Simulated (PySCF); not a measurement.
F2OS, charge +2, triplet (typed; the unrestricted solution is spin-contaminated), geometry from GFN2-xTB of the parent state (a state made from the parent by changing its charge; the spin is typed, not shown lowest); MP2/6-31G in PySCF.

The PySCF input:
```python
from pyscf import gto, scf, mp

mol = gto.Mole()
mol.atom = '''
    O     1.412777   -0.152744   -0.328451
    S     0.175328   -0.006149    0.328915
    F    -0.664628    1.263810   -0.187633
    F    -0.902868   -1.117107   -0.105148
'''
mol.basis = '6-31g'
mol.charge = 2
mol.spin = 2
mol.verbose = 5
mol.build()

mf = scf.UHF(mol)
mf.kernel()

pt = mp.MP2(mf)
pt.kernel()
print('E(MP2) = %.10f' % pt.e_tot)
```

It wrote (shortened):

```
PySCF version 2.14.0

[INPUT] verbose = 5
[INPUT] max_memory = 4000
[INPUT] num. atoms = 4
[INPUT] num. electrons = 40
[INPUT] charge = 2
[INPUT] spin (= nelec alpha-beta = 2S) = 2
[INPUT] symmetry False subgroup None
[INPUT] Mole.unit = angstrom
[INPUT] Symbol           X                Y                Z      unit          X                Y                Z       unit  Magmom
[...]
[INPUT] ---------------- BASIS SET ----------------
[INPUT] l, kappa, [nprim/nctr], expnt,             c_1 c_2 ...
[INPUT] S
[...]
                                3301.49           0.01423
                                754.146           0.069696
                                212.711           0.238487
                                67.9896           0.483307
                                23.0515           0.338074
[...]
                                100.71            -0.031693
                                32.1599           -0.113317
                                11.8079           0.05609
                                4.6311            0.592255
                                1.87025           0.455006
[...]
                                0.922167          0.066957
                                0.341287          1.05451
[...]
                                100.71            0.030681
                                32.1599           0.130452
                                11.8079           0.327205
                                4.6311            0.452851
                                1.87025           0.256042
[...]
                                0.922167          0.310263
                                0.341287          0.754483
[...]
[INPUT] O
[...]
                                825.23495         0.0139501
                                188.04696         0.0684451
                                52.9645           0.2327143
                                16.89757          0.470193
                                5.7996353         0.3585209
[...]
                                3.5999336         -0.1480263
                                1.0137618         1.130767
[...]
                                3.5999336         0.3397528
                                1.0137618         0.7271586
[...]
[INPUT] F
[...]
                                1051.36609        0.0139160796
                                239.28569         0.0684053245
                                67.3974453        0.23318576
[...]
 -1.38762051e-01 -7.11830344e-02 -6.54076014e-02  8.74088206e-03
  5.61998383e-01  5.91982205e-01  6.18379746e-01  8.32018784e-01
  9.12638994e-01  9.16400793e-01  1.04224896e+00  1.10453125e+00
  1.13430619e+00  1.16365800e+00  1.36400563e+00  1.72383610e+00]
multiplicity <S^2> = 2.2206445  2S+1 = 3.1436568
E1 = -1280.5640400192738  E2 = 419.8513510144685  Ecoul = 472.515986202882  Exc = -52.66463518841351
cycle= 21 E= -669.686329881342  delta_E= -1.8e-10  |g|= 3.42e-06  |ddm|= 3.14e-05
  alpha mo_energy =
[-9.29226412e+01 -2.70393511e+01 -2.70393447e+01 -2.14810334e+01
 -9.93240746e+00 -7.61541925e+00 -7.60754993e+00 -7.60109630e+00
 -2.39033068e+00 -2.30615443e+00 -2.30580154e+00 -1.66516300e+00
 -1.50936907e+00 -1.48569097e+00 -1.44596175e+00 -1.39834756e+00
 -1.37166295e+00 -1.33563738e+00 -1.33290466e+00 -1.30592583e+00
 -1.19461301e+00 -5.27043828e-01 -5.06465187e-01 -3.85522373e-01
 -1.51544543e-01 -7.83434211e-02 -6.65652068e-02 -3.91483462e-03
  4.66969448e-01  4.86200313e-01  5.39471138e-01  8.18955879e-01
  8.77219225e-01  8.89021962e-01  9.72371946e-01  1.02260448e+00
  1.11191729e+00  1.12847326e+00  1.34292335e+00  1.70574865e+00]
  beta  mo_energy =
[-9.29263592e+01 -2.70174499e+01 -2.70174454e+01 -2.14160472e+01
 -9.93621667e+00 -7.62105470e+00 -7.62062077e+00 -7.60332546e+00
 -2.31814116e+00 -2.23560520e+00 -2.15382428e+00 -1.56674323e+00
 -1.38749053e+00 -1.37130342e+00 -1.33337544e+00 -1.30312402e+00
 -1.27255538e+00 -1.26718012e+00 -1.20706985e+00 -6.93510003e-01
 -6.90338173e-01 -4.27912785e-01 -3.94884744e-01 -3.50871155e-01
 -1.38762352e-01 -7.11832644e-02 -6.54078708e-02  8.74050412e-03
  5.61998254e-01  5.91981797e-01  6.18379589e-01  8.32018832e-01
  9.12639068e-01  9.16400710e-01  1.04224890e+00  1.10453127e+00
  1.13430640e+00  1.16365786e+00  1.36400556e+00  1.72383613e+00]
multiplicity <S^2> = 2.2206426  2S+1 = 3.1436556
E1 = -1280.5640378534163  E2 = 419.8513488485882  Ecoul = 472.51598319989375  Exc = -52.66463435130555
Extra cycle  E= -669.686329881365  delta_E= -2.27e-11  |g|= 2.54e-06  |ddm|= 5.8e-06
converged SCF energy = -669.686329881365  <S^2> = 2.2206426  2S+1 = 3.1436556

******** <class 'pyscf.mp.ump2.UMP2'> ********
nocc = (np.int64(21), np.int64(19)), nmo = (40, 40)
transform (ia|jb) incore
E(UMP2) = -670.083625677264  E_corr = -0.397295795898962
E(SCS-UMP2) = -670.066986333189  E_corr = -0.380656451824343
E_corr(same-spin) = -0.110882888370474
E_corr(oppo-spin) = -0.286412907528488
E(MP2) = -670.0836256773
```
